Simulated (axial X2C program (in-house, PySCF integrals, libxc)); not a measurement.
## What spin–orbit coupling does to NaRa⁺

Calculated with an axial X2C code built on PySCF integrals. Spin-free means the one-electron spin-free X2C Hamiltonian; two-component (2c) means X2C with spin–orbit coupling and atomic mean-field two-electron Coulomb and Gaunt terms, so the difference of the two also holds small scalar two-electron terms. Basis: Ra dyall-cv3z [15s17p11d7f1g], Na dyall-cv3z [9s8p5d2f] (cores contracted in-house); Gaussian nuclei, density fitting, unrestricted open shells. Masses: Ra 226.025 u, Na 22.990 u.

Spin-free state: M_S = 0, Λ = 0 (closed shell); fragments Ra+ + Na for PBE0, HF; Ra + Na+ for MP2, CCSD, CCSD(T), BP86.

```tsv
level	Re (Å)	ωe (cm⁻¹)	De (eV)	μ (D)
PBE0	3.879	111.7	1.223	4.68
HF	4.041	104.7	0.483	4.69
MP2	3.972	103.6	0.972	n/a
CCSD	3.991	104.5	1.092	n/a
CCSD(T)	3.996	103.3	1.085	n/a
BP86	3.901	104.9	1.197	5.48
```

Correlated methods: 10 electrons correlated (number of frozen shells: Ra 5 s, 4 p, 3 d, 1 f; Na 2 s, 1 p), 324 virtual spin orbitals or spinors in MP2, 88 natural virtuals in coupled cluster.

Dipoles are positive if Na is the positive end and refer to the centre of mass.

Two-component determinant lowest at the distance of the search:

Ω = 0 (closed shell); fragments Ra+ + Na for PBE0, HF; Ra + Na+ for MP2, CCSD, CCSD(T), BP86.

| level | Re (Å) | ωe (cm⁻¹) | De (eV) | μ (D) |
| --- | --- | --- | --- | --- |
| PBE0 | 3.873 | 112.1 | 1.235 | 4.70 |
| HF | 4.035 | 105.1 | 0.495 | 4.75 |
| MP2 | 3.967 | 103.8 | 0.971 | n/a |
| CCSD | 3.985 | 104.7 | 1.090 | n/a |
| CCSD(T) | 3.990 | 103.5 | 1.080 | n/a |
| BP86 | 3.896 | 105.2 | 1.194 | 5.51 |

Question: From the two tables, how do the constants change at the CCSD(T) level (2c against spin-free)?

Answer: At the CCSD(T) level Re drops by 0.006 Å and ωe stays the same within 0.2 cm⁻¹; De changes by -0.005 eV.

The state is one determinant whose occupation by symmetry is held fixed; it was picked as the lowest of a PBE0 search that is not exhaustive. Closed shells are restricted here (equal orbitals for both partners); the stretched side of such a curve lies too high. De is counted from the lowest determinant-based energies of the atoms at the same level, without counterpoise correction. CCSD and (T) use frozen natural virtuals with an MP2 correction for the truncation; (T) itself is uncorrected, so its De runs slightly low. The T1 diagnostic is large, a sign of multireference character. With the outer-core shells frozen, correlated bond lengths of heavy atoms tend to come out a few hundredths of an ångström too long.

Run times: 10 timed runs behind this (inputs of 2 atoms) took 3.7 to 38 s of wall time each (median 6.7 s), on one thread of Intel Xeon Platinum 8559C (Emerald Rapids). The hosts were shared with other jobs, which can slow a run.
